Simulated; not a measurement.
The neptunium ion Np19+, configuration [Xe] 4f14 5d6 (the NIST ground configuration). All-electron calculation, Dirac Kohn-Sham, exchange-only PBE, spin-unpolarised, spherical densities, finite nucleus; open shells fill j = l - 1/2 first; Fermi nuclear charge, rms radius 5.7436 fm. Program: a radial shooting solver on a logarithmic mesh with Libxc functionals.

Normalised radial functions P(r) = r R(r) (large component), r in bohr:

r,4f7/2,5s1/2,5d5/2
0.001247,0.0000,0.1810,0.0000
0.00165,0.0000,0.2119,0.0001
0.002183,0.0000,0.2437,0.0002
0.002888,0.0000,0.2735,0.0004
0.003821,0.0000,0.2965,0.0008
0.005056,0.0000,0.3052,0.0017
0.00669,0.0001,0.2894,0.0037
0.008852,0.0002,0.2371,0.0079
0.01181,0.0006,0.1332,0.0169
0.01562,0.0018,-0.0199,0.0340
0.02067,0.0048,-0.2083,0.0663
0.02735,0.0127,-0.3828,0.1229
0.03618,0.0319,-0.4571,0.2133
0.04788,0.0761,-0.3330,0.3387
0.06335,0.1698,0.0210,0.4746
0.08382,0.3487,0.4604,0.5507
0.1109,0.6466,0.6415,0.4551
0.1467,1.0583,0.2571,0.1042
0.1942,1.4912,-0.5181,-0.4151
0.2569,1.7613,-0.9145,-0.7673
0.3399,1.6931,-0.3049,-0.5622
0.4497,1.2830,0.8853,0.2222
0.595,0.7341,1.5358,1.0665
0.7873,0.2966,1.1999,1.3333
1.042,0.0763,0.5072,0.9308
1.378,0.0109,0.1105,0.3732
1.824,0.0007,0.0106,0.0769
2.413,0.0000,0.0004,0.0067
3.193,0.0000,0.0000,0.0002

4f7/2: eigenvalue -773.50 eV, 0 radial nodes, <r> = 0.347 bohr, 90 % of the charge inside 0.534 bohr. 5s1/2: eigenvalue -690.91 eV, 4 radial nodes at r = 0.0151, 0.0625, 0.162, 0.366 bohr, <r> = 0.637 bohr, 90 % of the charge inside 0.894 bohr. 5d5/2: eigenvalue -450.84 eV, 2 radial nodes at r = 0.156, 0.420 bohr, <r> = 0.792 bohr, 90 % of the charge inside 1.13 bohr.

The calculation behind this needed 0.15 s on one thread (processor not recorded).
